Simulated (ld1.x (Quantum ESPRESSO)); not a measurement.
## uranium (U): PAW pseudisation with revPBE, scalar-relativistic reference atom.

```json
{"Element": "U (Z = 92)", "Generator": "ld1.x (Quantum ESPRESSO) 7.5", "Type": "PAW", "Functional": "revPBE", "Relativity": "scalar-relativistic", "Frozen core": "[Xe] 4f14 5d10 6s2", "Valence charge": "12", "Reference configuration": "5f3 6p6 6d1 7s2 7p0", "Partial waves": "7s (bound): rcut 3.15, rcutus 3.45 bohr; 7s channel at 0.2 Ry: rcut 3.15, rcutus 3.45 bohr; 6p (bound): rcut 2.70, rcutus 3.00 bohr; 7p (bound, empty): rcut 2.70, rcutus 3.00 bohr; 6d (bound): rcut 2.90, rcutus 3.75 bohr; 6d channel at 0.35 Ry: rcut 2.90, rcutus 3.75 bohr; 5f (bound): rcut 1.35, rcutus 1.75 bohr; 5f channel at 0.5 Ry: rcut 1.35, rcutus 1.75 bohr", "Local potential": "all-electron potential smoothed inside 2.30 bohr (lloc = -1)", "Core correction": "Bessel-smoothed model core inside 1.80 bohr", "Augmentation charge": "PSQ, inside the norm-conserving radii"}
```

All-electron outer shells of the reference configuration (revPBE, scalar-relativistic, ld1.x):

```
shell  level (eV)  outermost node (bohr)  outermost maximum (bohr)
   5d      -98.96                   0.43                      0.80
   6s      -47.83                   0.78                      1.35
   6p      -23.22                   0.89                      1.61
   7s       -4.18                   1.75                      3.50
   5f       -3.32                   0.44                      1.05
   6d       -2.28                   1.07                      2.41
   7p       -1.13                   2.22                      4.97
```

Question: Does the generator finish with these settings?

Answer: No. ld1.x (Quantum ESPRESSO) 7.5 stopped with "new_paw_hamiltonian: negative rho": the spherical valence density built from the smooth waves and the augmentation charge turned negative at some radius.

Time and hardware: the run behind this lasted 0.2 s of wall time on one thread (processor not recorded).
